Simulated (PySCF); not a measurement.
The vertical singlet excitations below were computed for one of the candidates. The calculation used TDDFT CAM-B3LYP/def2-SVPD, vertical, gas phase, core orbitals frozen in the response (PySCF 2.14.0, density-fitted response routines). Geometries: PBE0-D3(BJ)/def2-SVP, one conformer each.

```csv
state,ν̃ (cm⁻¹),f,"main configurations (H = HOMO, L = LUMO)"
S1,47170,0.335,H→L (96%)
S2,48790,0.020,H-1→L (94%)
S3,53050,0.0064,"H→L+1 (85%), H→L+2 (9%)"
S4,55040,0.0049,"H-2→L (59%), H→L+7 (15%), H→L+8 (9%)"
S5,56570,0.058,"H-1→L+1 (30%), H-1→L+2 (22%), H-1→L+4 (15%)"
S6,57910,0.011,"H→L+2 (31%), H→L+3 (28%), H→L+5 (12%)"
S7,58760,0.0097,"H→L+2 (25%), H→L+4 (17%), H→L+3 (15%)"
S8,59230,0.054,"H-1→L+2 (39%), H-1→L+1 (26%)"
S9,60350,0.0080,"H→L+4 (41%), H→L+6 (20%), H→L+3 (19%)"
S10,61800,0.0093,"H-3→L (57%), H-4→L (14%)"
```

Orbital energies (eV): HOMO-3 -9.87, HOMO-2 -9.54, HOMO-1 -8.52, HOMO -7.98, LUMO 0.75, LUMO+1 1.45, LUMO+2 1.67.

Problem. Which candidate is it? All have the formula C7H9OP.
A. `c1coc(PC2CC2)c1`
B. `COc1cpccc1C`
C. `C1[P@@](C=C(C=1)C=C)(C)=O`

Solution. A. Its S1, at 5.85 eV, is the highest among the candidates; the nearest of the others has S1 at 4.60 eV. S1 is HOMO→LUMO (96%). Löwdin shares by element: HOMO carbon 80% or more (atoms not listed hold the other 20%); LUMO carbon 46% or more, oxygen 13% (atoms not listed hold the other 41%). At the same level the other candidates give, for their lowest levels:
- `COc1cpccc1C`: 4.60 eV (f 0.056); 5.01 eV (f 0.111); 5.22 eV (f 0.017); 5.88 eV (f 0.376); 6.08 eV (f 0.000); T1 3.05 eV; HOMO -7.60, LUMO -0.21 eV
- `C=CC1=C[P@](C)(=O)C=C1`: 4.06 eV (f 0.045); 4.81 eV (f 0.006); 4.88 eV (f 0.032); 5.62 eV (f 0.027); 6.05 eV (f 0.799); T1 2.44 eV; HOMO -8.21, LUMO -1.18 eV

Shape of the structure used: `[cH:1]1[cH:2][o:3][c:4]([PH:5][CH:6]2[CH2:7][CH2:8]2)[cH:9]1`: O3–C4–P5–C6 51°, C4–P5–C6–C7 95°.
Triplets come from the Tamm–Dancoff approximation.

Time and hardware: 3 timed runs behind this (TDDFT CAM-B3LYP/def2-SVPD; inputs of 18 atoms) took 3.1 to 8.7 min of wall time each, on one thread of various AMD EPYC and Arm Neoverse processors. The hosts were shared with other jobs, which can slow a run.
